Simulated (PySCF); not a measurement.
Here is a job for PySCF.
```python
from pyscf import gto, scf, dft

mol = gto.Mole()
mol.atom = '''
    C    -0.678424    1.145666   -0.715008
    C     0.727529    1.223038   -0.094879
    C     1.414268   -0.107424   -0.149767
    C     0.678424   -1.145666    0.715008
    C    -0.727529   -1.223038    0.094879
    C    -1.414268    0.107424    0.149767
    H    -0.624647    0.815151   -1.751393
    H    -1.177301    2.112129   -0.675333
    H     1.262332    1.961632   -0.708880
    H     0.676974    1.601444    0.927253
    H     1.511220   -0.461663   -1.177199
    H     2.420548   -0.043301    0.288204
    H     1.177301   -2.112129    0.675333
    H     0.624647   -0.815151    1.751393
    H    -1.262332   -1.961632    0.708880
    H    -0.676974   -1.601444   -0.927253
    H    -1.511220    0.461663    1.177199
    H    -2.420548    0.043301   -0.288204
'''
mol.basis = 'sto-3g'
mol.charge = 1
mol.spin = 1
mol.verbose = 3
mol.build()

mf = dft.UKS(mol)
mf.xc = 'm062x'
mf.kernel()
```

**Question.** What does this run give for the Mulliken (on the basis functions themselves) charges in atom order, HOMO energy, total energy, nuclear repulsion energy, number of basis functions?

**Answer.** 
* **Mulliken (on the basis functions themselves) charges in atom order**: C1 -0.10, C2 -0.12, C3 -0.12, C4 -0.10, C5 -0.12, C6 -0.12, H7 0.12, H8 0.14, H9 0.17, H10 0.12, H11 0.12, H12 0.17, H13 0.14, H14 0.12, H15 0.17, H16 0.12, H17 0.12, H18 0.17
* **HOMO energy**: -14.61 eV
* **total energy**: -232.7317 Eh
* **nuclear repulsion energy**: 258.5333 Eh
* **number of basis functions**: 42

These values belong to the state on which the SCF converged, which isn't shown to be the lowest.

**Question.** Roughly what does it cost on one core?

**Answer.** roughly 21 core-seconds.
